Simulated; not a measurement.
Consider the redistribution: `[CH3][Al]([NH2])[AlH2]` + `[CH3][Al]([CH3])[CH2]Cl` → `[CH3][Al]([AlH2])[CH2]Cl` + `[CH3][Al]([CH3])[NH2]`.

Gas-phase electronic energies from the program, PBE0-D4/def2-TZVP geometries. CBS: MP2 limit from def2 TZ/QZ plus the TZ coupled-cluster correction, frozen cores. Functionals use def2-TZVPP. B3LYP here is the variant with VWN-RPA as its local correlation; programs differ in this. One conformer a species, not always the lowest. Close contacts that the SMILES don't draw, and that count in the energies: Cl···Al 2.50 Å in `[CH3][Al]([CH3])[CH2]Cl`; Cl···Al 2.50 Å in `[CH3][Al]([AlH2])[CH2]Cl`.

```json
{"level": "PBE-D4", "ΔE (kJ/mol)": "-0.6", "difference from CCSD(T)/CBS": "-0.1"}
{"level": "r2SCAN-D4", "ΔE (kJ/mol)": "-0.2", "difference from CCSD(T)/CBS": "0.3"}
{"level": "PBE0-D4", "ΔE (kJ/mol)": "-1.3", "difference from CCSD(T)/CBS": "-0.8"}
{"level": "B3LYP-D4", "ΔE (kJ/mol)": "-0.3", "difference from CCSD(T)/CBS": "0.2"}
{"level": "ωB97X-V", "ΔE (kJ/mol)": "-0.4", "difference from CCSD(T)/CBS": "0.1"}
{"level": "ωB97M-V", "ΔE (kJ/mol)": "-1.0", "difference from CCSD(T)/CBS": "-0.5"}
{"level": "B2PLYP", "ΔE (kJ/mol)": "-0.3", "difference from CCSD(T)/CBS": "0.2"}
{"level": "PBE", "ΔE (kJ/mol)": "-0.4", "difference from CCSD(T)/CBS": "0.1"}
{"level": "r2SCAN", "ΔE (kJ/mol)": "-0.2", "difference from CCSD(T)/CBS": "0.3"}
{"level": "PBE0", "ΔE (kJ/mol)": "-1.1", "difference from CCSD(T)/CBS": "-0.6"}
{"level": "B3LYP", "ΔE (kJ/mol)": "0.1", "difference from CCSD(T)/CBS": "0.6"}
{"level": "HF/def2-TZVPP", "ΔE (kJ/mol)": "0.3", "difference from CCSD(T)/CBS": "0.8"}
{"level": "MP2/def2-TZVPP", "ΔE (kJ/mol)": "-1.2", "difference from CCSD(T)/CBS": "-0.7"}
{"level": "SCS-MP2/def2-TZVPP", "ΔE (kJ/mol)": "-0.5", "difference from CCSD(T)/CBS": "0.0"}
{"level": "CCSD/def2-TZVPP", "ΔE (kJ/mol)": "-0.1", "difference from CCSD(T)/CBS": "0.4"}
{"level": "CCSD(T)/def2-TZVPP", "ΔE (kJ/mol)": "-0.2", "difference from CCSD(T)/CBS": "0.3"}
{"level": "HF/def2-QZVPP", "ΔE (kJ/mol)": "0.4", "difference from CCSD(T)/CBS": "0.9"}
{"level": "MP2/def2-QZVPP", "ΔE (kJ/mol)": "-1.4", "difference from CCSD(T)/CBS": "-0.9"}
{"level": "SCS-MP2/def2-QZVPP", "ΔE (kJ/mol)": "-0.7", "difference from CCSD(T)/CBS": "-0.2"}
{"level": "HF/CBS(def2)", "ΔE (kJ/mol)": "0.4", "difference from CCSD(T)/CBS": "0.9"}
{"level": "MP2/CBS(def2)", "ΔE (kJ/mol)": "-1.6", "difference from CCSD(T)/CBS": "-1.1"}
{"level": "CCSD/CBS(def2)", "ΔE (kJ/mol)": "-0.5", "difference from CCSD(T)/CBS": "0.0"}
{"level": "CCSD(T)/CBS", "ΔE (kJ/mol)": "-0.5", "difference from CCSD(T)/CBS": "0"}
```

Largest T1 diagnostic among the species: 0.011.

CCSD(T)/CBS has its own doubt, a few kJ/mol and more with outer-core shells, so smaller differences from it don't rank the levels.

Wall-clock times of runs on species here (11 to 13 atoms): PBE-D4/def2-TZVPP single point (4 runs), 2.1 to 5.5 s each; B3LYP-D4/def2-TZVPP single point (4 runs), 3.6 to 11 s each; B97M-V/def2-TZVPP single point (2 runs), 7 to 11 s each; wB97M-V/def2-TZVPP single point (4 runs), 9 to 26 s each; PBE0-D4/def2-TZVP relaxation (4 runs), 39 s to 3.5 min each; CCSD(T)/def2-TZVPP single point (4 runs), 86 s to 6.6 min each. They ran on 2 to 4 threads of various Arm Neoverse processors. The hosts were shared, so the times are rough. The program was a development build.
